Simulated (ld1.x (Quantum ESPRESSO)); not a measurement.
**Building the TM potential for Er (PBEsol, scalar-relativistic).**

The input file (ld1.x (Quantum ESPRESSO) 7.5):

```
&input
   title='Er', zed=68., rel=1, dft='PBESOL', iswitch=3,
   config='[Xe] 4f12 5d0 6s1 6p0',
   nld=4, rlderiv=2.35, eminld=-6.0, emaxld=5.0, deld=0.02
 /
 &inputp
   pseudotype=2, tm=.true., lloc=1,
   nlcc=.true., new_core_ps=.true., rcore=0.80,
   file_pseudopw='Er.UPF', file_wfcaegen='ae.wfc', file_wfcncgen='nc.wfc', file_beta='beta', file_chi='chi'
 /
4
5S  1  0   2.00   0.00  1.70  1.70  0.0
5D  3  2   0.00   0.00  2.15  2.15  0.0
4F  4  3  12.00   0.00  0.95  0.95  0.0
5P  2  1   6.00   0.00  1.40  1.40  0.0
 &test
   configts(1)='4f12 5s2 5p6 5d0 6s1 6p0'
 /
```

Command:

```bash
ld1.x < Er.in > Er.out
```

Output (shortened: banner, matrices, multipoles, cross overlaps and the repeated all-electron block are left out):

```
Program LD1 v.7.5
     --------------------------- All-electron run ----------------------------

     Er
     scalar relativistic calculation

     atomic number is 68.00
     dft =PBESOL   lsd =0 sic =0 latt =0  beta=0.20 tr2=1.0E-14
     Exchange-correlation= PBESOL
                           (   1   4  10   8   0   0   0)
     mesh =1267 r(mesh) = 100.03222 a.u. xmin = -7.00 dx = 0.01250
     1 Ry =  13.60569312 eV, c = 137.03599908

     n l     nl                  e(Ry)          e(Ha)          e(eV)
     1 0     1S 1( 2.00)     -4215.9534     -2107.9767    -57360.9684
     2 0     2S 1( 2.00)      -708.6857      -354.3428     -9642.1601
     2 1     2P 1( 6.00)      -626.8976      -313.4488     -8529.3758
     3 0     3S 1( 2.00)      -159.1448       -79.5724     -2165.2754
     3 1     3P 1( 6.00)      -134.2708       -67.1354     -1826.8479
     4 0     4S 1( 2.00)       -31.7584       -15.8792      -432.0947
     4 1     4P 1( 6.00)       -23.5784       -11.7892      -320.8001
     3 2     3D 1(10.00)      -103.1361       -51.5680     -1403.2376
     5 0     5S 1( 2.00)        -4.3051        -2.1526       -58.5744
     5 1     5P 1( 6.00)        -2.4307        -1.2153       -33.0708
     4 2     4D 1(10.00)       -12.6272        -6.3136      -171.8022
     4 3     4F 1(12.00)        -0.7184        -0.3592        -9.7748
     5 2     5D 1( 0.00)        -0.4910        -0.2455        -6.6798
     6 0     6S 1( 1.00)        -0.6648        -0.3324        -9.0454
     6 1     6P 1( 0.00)        -0.3996        -0.1998        -5.4372

     final scf error:  6.8E-15 reached in  35 iterations

     Etot =  -26163.893940 Ry,  -13081.946970 Ha, -355977.911852 eV

     Ekin =   28367.759905 Ry,   14183.879952 Ha,  385963.035848 eV
     Encl =  -64192.330208 Ry,  -32096.165104 Ha, -873381.145661 eV
     Eh   =   10207.248511 Ry,    5103.624256 Ha,  138876.690877 eV
     Exc  =    -546.572148 Ry,    -273.286074 Ha,   -7436.492916 eV

     normalization and overlap integrals

     s(1S/1S) =  1.000000  <r> =   0.0204  <r2> =    0.0006  r(max) =   0.0128
     s(2S/2S) =  1.000000  <r> =   0.0865  <r2> =    0.0088  r(max) =   0.0728
     s(2P/2P) =  1.000000  <r> =   0.0767  <r2> =    0.0072  r(max) =   0.0596
     s(3S/3S) =  1.000000  <r> =   0.2254  <r2> =    0.0581  r(max) =   0.2081
     s(3P/3P) =  1.000000  <r> =   0.2246  <r2> =    0.0585  r(max) =   0.2030
     s(4S/4S) =  1.000000  <r> =   0.5082  <r2> =    0.2917  r(max) =   0.4750
     s(4P/4P) =  1.000000  <r> =   0.5392  <r2> =    0.3309  r(max) =   0.4931
     s(3D/3D) =  1.000000  <r> =   0.2038  <r2> =    0.0488  r(max) =   0.1662
     s(5S/5S) =  1.000000  <r> =   1.2527  <r2> =    1.7692  r(max) =   1.1113
     s(5P/5P) =  1.000000  <r> =   1.4929  <r2> =    2.5424  r(max) =   1.2751
     s(4D/4D) =  1.000000  <r> =   0.5840  <r2> =    0.3961  r(max) =   0.5120
     s(4F/4F) =  1.000000  <r> =   0.8266  <r2> =    0.9468  r(max) =   0.5120
     s(5D/5D) =  1.000000  <r> =   2.7848  <r2> =    9.4447  r(max) =   1.9748
     s(6S/6S) =  1.000000  <r> =   3.6173  <r2> =   14.7464  r(max) =   3.1361
     s(6P/6P) =  1.000000  <r> =   4.7329  <r2> =   25.2716  r(max) =   4.1288

     ------------------------ End of All-electron run ------------------------

     --------------------- Generating NC pseudopotential ---------------------

      Generating local pot.: lloc=1, matching radius rcloc =   1.4000

      Computing core charge for nlcc:

       r > 0.80 : true rho core
      Core charge pseudized with two Bessel functions
      Integrated core pseudo-charge :  25.63

      Wfc   5S  rcut= 1.700  Using Troullier-Martins method

      Wfc   5D  rcut= 2.129  Using Troullier-Martins method

      Wfc   4F  rcut= 0.956  Using Troullier-Martins method

     ------------------- End of pseudopotential generation -------------------

     Computing logarithmic derivative in   2.33792
     Computing logarithmic derivative in   2.33792
     Computing the partial wave expansion
     R is outside the sphere for l=    0 j= 0.00
       no projector for channel:   1
     R is outside the sphere for l=    2 j= 0.00
     R is outside the sphere for l=    3 j= 0.00

     ---------------------- Testing the pseudopotential ----------------------

     Er
     scalar relativistic calculation

     atomic number is 68.00   valence charge is 22.00
     dft =PBESOL   lsd =0 sic =0 latt =0  beta=0.20 tr2=1.0E-14
     mesh =1267 r(mesh) = 100.03222 xmin = -7.00 dx = 0.01250

     n l     nl             e AE (Ry)        e PS (Ry)    De AE-PS (Ry)
     4 3     4F   1(12.00)       -0.71843       -0.71835       -0.00008
     1 0     5S   1( 2.00)       -4.30514       -4.30514        0.00001
     2 1     5P   1( 6.00)       -2.43066       -2.43068        0.00002
     3 2     5D   1( 0.00)       -0.49095       -0.49095       -0.00000
     2 0     6S   1( 1.00)       -0.66483       -0.67991        0.01508  !
     3 1     6P   1( 0.00)       -0.39962       -0.40032        0.00070

     eps = 4.9E-15  iter = 14

     Etot =  -26163.893940 Ry,  -13081.946970 Ha, -355977.911852 eV
     Etotps =  -477.913178 Ry,    -238.956589 Ha,   -6502.340037 eV

     Ekin =     488.403327 Ry,     244.201663 Ha,    6645.065787 eV
     Encl =    -733.634360 Ry,    -366.817180 Ha,   -9981.603962 eV
     Ehrt =     357.290050 Ry,     178.645025 Ha,    4861.178783 eV
     Ecxc =    -149.172134 Ry,     -74.586067 Ha,   -2029.590281 eV
     (Ecc =     -94.174745 Ry,     -47.087373 Ha,   -1281.312686 eV)
     Epseu=    -440.800061 Ry,    -220.400031 Ha,   -5997.390365 eV

     ---------------------- End of pseudopotential test ----------------------
```

ld1.x takes every shell without a wave as core, so the model core holds the 6s electrons as well and exchange and correlation see them twice. This cancels in the reference configuration, but the file is broken for other ones, and its errors say nothing about a proper core correction.

Generation and configuration tests took about 3.7 s on one core of a shared server CPU.
